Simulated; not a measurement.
Results of a calculation; reference values are marked as such.
Cf, configuration [Rn] 5f10 7s2 (the NIST ground configuration). Level of theory: scalar-relativistic Kohn-Sham, PBEsol, spin-polarised, spherical densities, finite nucleus; open shells are filled with parallel spins first (spin-orbit coupling, left out, can overturn this in heavy ions); Fermi nuclear charge, rms radius 5.84 fm (estimated from 0.836 A^(1/3) + 0.57 fm) (a radial shooting solver on a logarithmic mesh with Libxc functionals).

Local quantities along the radius. ELF = 1/(1 + alpha^2) is the electron localisation function; alpha = (tau - tau_W)/tau_unif compares the Pauli kinetic energy density with that of the uniform gas (summed over spins); 4 pi r^2 rho is in e/bohr. tau is taken from the large components.

r (bohr)    ELF    alpha  4 pi r^2 rho
0.00115   1.000  0.02176         36.56
0.001349  0.999  0.02412         43.99
0.001583  0.999  0.02708         52.55
0.001858  0.999  0.03085         62.25
0.00218   0.999  0.03575         73.02
0.002559  0.998  0.04222         84.67
0.003003  0.997  0.05097         96.90
0.003552  0.996  0.06381         109.8
0.004168  0.993  0.08133         121.4
0.004892  0.989   0.1070         131.6
0.00574   0.979   0.1456         139.3
0.006736  0.960   0.2054         143.8
0.007905  0.918   0.2996         144.5
0.009277  0.833   0.4481         141.6
0.01089   0.688   0.6731         136.0
0.01288   0.505   0.9904         129.5
0.01511   0.376    1.287         126.0
0.01774   0.336    1.407         128.1
0.02081   0.386    1.262         138.1
0.02442   0.510   0.9798         155.1
0.02866   0.648   0.7374         175.3
0.03363   0.732   0.6050         191.3
0.03947   0.741   0.5906         196.3
0.04669   0.658   0.7217         186.7
0.05479   0.494    1.012         169.5
0.0643    0.363    1.324         156.7
0.07546   0.378    1.282         159.2
0.08855   0.528   0.9462         175.7
0.1039    0.671   0.7004         190.3
0.1219    0.694   0.6641         184.9
0.1431    0.561   0.8849         157.7
0.1693    0.349    1.366         128.2
0.1986    0.349    1.365         122.4
0.2331    0.554   0.8974         135.4
0.2736    0.701   0.6533         141.1
0.321     0.688   0.6741         121.4
0.3767    0.510   0.9805         86.10
0.4421    0.311    1.487         58.95
0.5188    0.367    1.313         49.48
0.6137    0.587   0.8381         48.07
0.7202    0.633   0.7619         43.22
0.8452    0.543   0.9167         34.05
0.9918    0.450    1.106         25.18
1.164     0.445    1.118         18.83
1.366     0.499    1.002         14.11
1.603     0.519   0.9623         9.950
1.881     0.448    1.111         6.314
2.225     0.292    1.558         3.533
2.611     0.171    2.203         1.984
3.064     0.150    2.378         1.213
3.596     0.259    1.690        0.8277
4.22      0.528   0.9454        0.5713
4.952     0.772   0.5442        0.3541
5.811     0.871   0.3842        0.1832
6.819     0.888   0.3560       0.07691
8.067     0.834   0.4461       0.02424
9.467     0.641   0.7486      0.006162
11.11     0.251    1.726      0.001150
13.04     0.031    5.620     0.0001516

On this mesh the ELF has minima near r = 0.018, 0.064, 0.17, 0.44, 1.2, 3.1 bohr, which separate the shells, and maxima near 0.039 (0.74), 0.12 (0.69), 0.27 (0.70), 0.72 (0.63), 1.6 (0.52), 6.8 (0.89).

Self-consistent cycle (total energy in hartree, residual of the potential): 1: -32903.26678, 1e+01; 2: -32906.85564, 7e+00; 3: -32905.85510, 2e+00; 4: -32905.32615, 3e-01; 5: -32905.32837, 1e-01; 6: -32905.33953, 2e-02; 7: -32905.34067, 3e-03; 8: -32905.34069, 1e-03; 9: -32905.34070, 2e-04; 10: -32905.34070, 4e-05; 11: -32905.34070, 5e-06; 12: -32905.34070, 2e-07; 13: -32905.34070, 2e-07; 14: -32905.34070, 7e-08; 15: -32905.34070, 8e-09.

Time and hardware: the calculation behind this took 0.48 s on one thread of Arm Neoverse N1. The host was shared with other jobs.
